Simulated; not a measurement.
Program: an electronic-structure code.

input.yaml

```yaml
crystal:
  lattice:
    - [7.6, 0.0, 0.0]
    - [-3.8, 6.581793, 0.0]
    - [0.0, 0.0, 14.9]
  atoms:
    - { symbol: Zr, position: [0.01496223, 0.02412788, 0.14918658] }
    - { symbol: Se, position: [0.34379735, 0.1859266, 0.26181973] }
    - { symbol: Se, position: [0.16565728, 0.36230381, 0.05738581] }
    - { symbol: Zr, position: [0.00982365, 0.52017273, 0.19264866] }
    - { symbol: Se, position: [0.3861459, 0.69653008, 0.26938631] }
    - { symbol: Se, position: [0.16964563, 0.82751402, 0.06211398] }
    - { symbol: Zr, position: [0.50711514, 0.02308697, 0.15773295] }
    - { symbol: Se, position: [0.83194452, 0.14371569, 0.2698683] }
    - { symbol: Se, position: [0.7015584, 0.3589664, 0.06156523] }
    - { symbol: Zr, position: [0.50529, 0.51465332, 0.14796345] }
    - { symbol: Se, position: [0.81886775, 0.70785974, 0.2714966] }
    - { symbol: Se, position: [0.67874845, 0.85125072, 0.04741025] }
    - { symbol: "N", position: [-0.00891764, 0.5431178, 0.33210603], spin: 0.07 }
    - { symbol: O, position: [-0.00652126, 0.54212006, 0.41059132], spin: 0.08 }
magnetization:
  spin_polarized: true
basis:
  ecutwfc: 420.0
kpoints:
  mp_grid: { grid: [2, 2, 1] }
hamiltonian:
  xc: pbe
scf:
  occupations: { method: gaussian, width: 0.05 }
  lower_state_search: "off"
  max_iter: 75
neb:
  images: 5
  f_tol: 0.05
  initial_path: linear
  max_iterations: 8
  optimiser: fire
  final_atoms:
    - { symbol: Zr, position: [0.00529, 0.01465333, 0.14796345] }
    - { symbol: Se, position: [0.31886775, 0.20785975, 0.2714966] }
    - { symbol: Se, position: [0.17874845, 0.35125073, 0.04741025] }
    - { symbol: Zr, position: [0.00711514, 0.52308698, 0.15773295] }
    - { symbol: Se, position: [0.33194452, 0.6437157, 0.2698683] }
    - { symbol: Se, position: [0.2015584, 0.85896641, 0.06156523] }
    - { symbol: Zr, position: [0.50982365, 0.02017274, 0.19264866] }
    - { symbol: Se, position: [0.8861459, 0.19653009, 0.26938631] }
    - { symbol: Se, position: [0.66964563, 0.32751403, 0.06211398] }
    - { symbol: Zr, position: [0.51496223, 0.52412789, 0.14918658] }
    - { symbol: Se, position: [0.84379735, 0.68592661, 0.26181973] }
    - { symbol: Se, position: [0.66565728, 0.86230382, 0.05738581] }
    - { symbol: "N", position: [0.49108236, 1.04311781, 0.33210603] }
  order_check: true
```

Launched with:

```bash
$ dft run input.yaml --threads 4 --pin off --max-ram 10240MiB --backend cpu --events-out ev --progress --plain --runs-dir out
```

**Question.** What does the program answer?

**Answer.** The input was rejected before any iteration.

```
Error: invalid value for `neb.final_atoms`: lists 13 atoms but crystal.atoms has 14 — the final endpoint must contain the same atoms in the same order
```

Time and hardware: the PBE path search behind this (14 atoms in its input) lasted 0.03 s of wall time on 4 threads of Intel Xeon Platinum 8488C (Sapphire Rapids). The host was shared with other jobs. The program was a development build.
